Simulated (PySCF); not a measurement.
Fill in the blanks.

NiCpH(PH3), C5H9NiP (singlet state).
Bonds: Ni1–C2, Ni1–C3, Ni1–C4, Ni1–C5, Ni1–C6, Ni1–P13, C2–C3, C2–C6, C3–C4, C4–C5, C5–C6. Hydrogens: H12 on Ni1; H7 on C2; H8 on C3; H9 on C4; H10 on C5; H11 on C6; H14, H15, H16 on P13.

```csv
property,level,value
"rotational constants A, B, C",PBE0-D3(BJ)/def2-SVP,?
dipole moment,CAM-B3LYP/def2-SVPD,2.41 D
HOMO energy,CAM-B3LYP/def2-SVPD,?
LUMO energy,CAM-B3LYP/def2-SVPD,0.01 eV
lowest singlet excitation,TDDFT CAM-B3LYP/def2-SVPD,?
strongest line among the 15 lowest singlet transitions,TDDFT CAM-B3LYP/def2-SVPD,?
lowest triplet excitation (Tamm–Dancoff),TDA CAM-B3LYP/def2-SVPD,1.69 eV
static isotropic polarisability,CAM-B3LYP/def2-SVPD,107.6 au
vertical ionisation energy,ΔSCF CAM-B3LYP/def2-SVPD,?
electronic spatial extent ⟨r²⟩ about the centre of nuclear charge,CAM-B3LYP/def2-SVPD,?
13C chemical shifts (computed TMS as zero) by class,GIAO B3LYP/pcSseg-1 (pcSseg-2 on Ni),92.4 (C2/C3/C4/C5/C6) ppm
1H chemical shifts (computed TMS as zero) by class,GIAO B3LYP/pcSseg-1 (pcSseg-2 on Ni),?
```

Electronic properties: PySCF, gas phase, density fitting. NMR classes are plain means over equivalent atoms (diastereotopic ones count apart unless rotation or inversion swaps them), as if these changed places fast; in this geometry the members of some classes differ.

Task: Give the HOMO energy.

Result: -6.82 eV.

Task: The vertical ionisation energy?

Result: 7.12 eV.

Task: The strongest line among the 15 lowest singlet transitions?

Result: S8 at 5.52 eV (225 nm, f = 0.413).

Task: What are the rotational constants A, B, C?

Result: 3.957, 1.336, 1.314 GHz.

Task: What is the lowest singlet excitation?

Result: 2.32 eV (534 nm, f = 0.000).

Task: What are the 1H chemical shifts (computed TMS as zero) by class?

Result: 5.08 (H7/H8/H9/H10/H11), 4.07 (H14/H15/H16), -14.24 (H12) ppm.

Task: What is the electronic spatial extent ⟨r²⟩ about the centre of nuclear charge?

Result: 1040 bohr².

The principal polarisabilities are 91.7, 98.0 and 133.2 au; their mean is the isotropic value. 2 of the 15 computed singlets lie in the visible range (750 to 380 nm, 1.65 to 3.26 eV), with an oscillator strength of 0.004 in sum. The 15 singlets span 2.32 to 6.28 eV, and their oscillator strengths add up to 0.59.

For the geometry optimisation (PBE0-D3(BJ)/def2-SVP), on an AMD EPYC 9B45 with one thread, no GPU, on a shared host, this took 2.7 min and 0.70 GiB of memory at its peak.
